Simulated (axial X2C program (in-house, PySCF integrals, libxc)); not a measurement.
DbI: from the spin-free to the two-component result

Calculated with an in-house relativistic program for diatomic molecules. Spin-free means the one-electron spin-free X2C Hamiltonian; two-component (2c) means X2C with spin–orbit coupling and atomic mean-field two-electron Coulomb and Gaunt terms, so the difference of the two also holds small scalar two-electron terms. Basis: Db dyall-v2z [12s14p10d8f], I dyall-v2z [9s9p7d] (cores contracted in-house); Gaussian nuclei, density fitting, unrestricted open shells. Masses: Db 268 u (mass number), I 126.904 u.

Spin-free state: M_S = 1, Λ = 0 (beyond evenly filled blocks: δ+α, δ-α); fragments Db + I.

| level | Re (Å) | ωe (cm⁻¹) | De (eV) | μ (D) |
| --- | --- | --- | --- | --- |
| PBE0 | 2.723 | 170.9 | 3.124 | -1.21 |
| HF | 2.807 | 161.0 | 2.235 | -2.02 |
| TPSS | 2.733 | 166.2 | 3.252 | -0.89 |
| r2SCAN | 2.725 | 171.7 | 3.254 | -0.76 |

Dipoles are positive if I is the positive end.

Two-component determinant lowest at the distance of the search:

Ω = 1 (⟨Sz⟩ = 0.93, ⟨Lz⟩ = 0.07 at PBE0); fragments Db + I.

```json
{"level": "PBE0", "Re (Å)": "2.711", "ωe (cm⁻¹)": "174.5", "De (eV)": "2.269", "μ (D)": "-0.91"}
{"level": "HF", "Re (Å)": "2.775", "ωe (cm⁻¹)": "170.1", "De (eV)": "1.990", "μ (D)": "-1.60"}
{"level": "TPSS", "Re (Å)": "2.721", "ωe (cm⁻¹)": "169.0", "De (eV)": "2.491", "μ (D)": "-0.66"}
{"level": "r2SCAN", "Re (Å)": "2.713", "ωe (cm⁻¹)": "174.5", "De (eV)": "n/a", "μ (D)": "-0.49"}
```

Q: From the two tables, how do the constants change at the PBE0 level (2c against spin-free)?

A: At the PBE0 level Re goes down by 0.012 Å and ωe rises by 3.6 cm⁻¹; De changes by -0.855 eV.

The state is one determinant whose occupation by symmetry is held fixed; it was picked as the lowest of a PBE0 search that is not exhaustive. Dissociation energies refer to the lowest single-determinant-based atoms at the same level and basis. De is not given where an atomic determinant may have missed its ground term or J level, or where the truncated virtual space spoils (T). Density functionals use the spin component along the axis (collinear). Other states lie close and PBE0, whose exact exchange favours high spin, may order them wrongly; the determinant shown need not be the ground state. The nearest other spin-free determinant of the search, M_S = 1, Λ = 3, lies 0.02 eV up at the distance of the search. The functionals have no current-density term, which raises determinants with orbital currents, atoms included. With several unpaired electrons one determinant need not be a pure state. Open-shell Ω = 0 determinants with evenly filled partner blocks cannot be reached by this program, so the Ω shown need not be the lowest component. At some level and bond length an empty orbital lies below a filled one. The determinant is spin-polarised beyond a pure state at some levels (its spin-free form has ⟨S²⟩ too high), which makes Re and μ there less reliable. Under one Hamiltonian the search converged a single determinant, so lower ones may well exist.

Timing: 8 timed runs behind this (inputs of 2 atoms) needed 12 to 29 s of wall time each (median 14 s), on one thread of Arm Neoverse N1. The hosts were shared, so the times are rough.
